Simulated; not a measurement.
Harmonic frequencies (cm⁻¹) at PBE0-D4/def2-TZVP from the program: 30, 39, 76, 77, 106, 165, 282, 295, 340, 403, 443, 461, 472, 499, 692, 845, 870, 935, 937, 938, 940, 1108, 1190, 1518, 1850, 2190, 2194, 2198, 2200, 2208, 2208, 2975, 3028.

Each molecule was computed in one conformer, which needn't be the lowest.

**Question.** Which molecule is it?
A. `C=[N][Al]([SiH3])[SiH3]`
B. `CB[SiH2]N`
C. `C=C(C=N)OC`
D. `BCCN`

**Answer.** A.

Wall-clock times of runs on species here: PBE0-D4/def2-TZVP vibrational analysis (4 runs), 2.6 to 4.7 min each. They ran on 2 to 4 threads of Arm Neoverse V1 or Arm Neoverse V2 (where recorded). Some shared hosts; development build.
